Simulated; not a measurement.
`C[SiH2]BCCl` + H₂S → `S[SiH2]BCCl` + CH₄  (ligand exchange at the Si–C bond)

Calculated with an electronic-structure code (gas phase, PBE0-D4/def2-TZVP geometries, no zero-point term in ΔE). CBS: MP2 limit from def2 TZ/QZ plus the TZ coupled-cluster correction, frozen cores. This one scheme is used for every species. DFT in def2-TZVPP. B3LYP here is the variant with VWN-RPA as its local correlation; programs differ in this. One conformer a species, not always the lowest. Close contacts that the SMILES don't draw, and that count in the energies: Cl···B 2.17 Å in `C[SiH2]BCCl`; Cl···B 2.14 Å in `S[SiH2]BCCl`.

(1) Is it downhill or uphill in electronic energy at CCSD(T)/CBS, and by how much? (Best estimate.)

(2) What do these levels give: PBE-D4, B3LYP-D4, ωB97X-V, r2SCAN, PBE0, B3LYP, HF/def2-TZVPP, SCS-MP2/def2-TZVPP, CCSD/def2-TZVPP, CCSD(T)/def2-TZVPP, SCS-MP2/def2-QZVPP, MP2/CBS(def2)? (An estimate is asked.)

Largest T1 diagnostic among the species: 0.012.

Results:

(1) The program gave: Downhill: ΔE = -73.3 kJ/mol.

(2) The program gave: PBE-D4 -76.6, B3LYP-D4 -74.5, ωB97X-V -71.7, r2SCAN -76.3, PBE0 -74.4, B3LYP -70.9, HF/def2-TZVPP -68.7, SCS-MP2/def2-TZVPP -72.5, CCSD/def2-TZVPP -68.0, CCSD(T)/def2-TZVPP -70.0, SCS-MP2/def2-QZVPP -74.1, MP2/CBS(def2) -79.2 kJ/mol.

The D4 term adds −3.6 kJ/mol with B3LYP and −1.8 kJ/mol with PBE0; it sums over pairs of atoms, weighted by their polarisabilities, and B3LYP, whose exchange is more repulsive, gets the larger term.

Wall times of runs on species here (3 to 13 atoms): PBE-D4/def2-TZVPP single point (4 runs), 0.2 to 3.4 s each; CCSD(T)/def2-TZVPP single point (4 runs), 0.3 s to 3.6 min each. They ran on 2 to 4 threads of Arm Neoverse V1 (where recorded). Some hosts were shared with other jobs. The program was a development build.
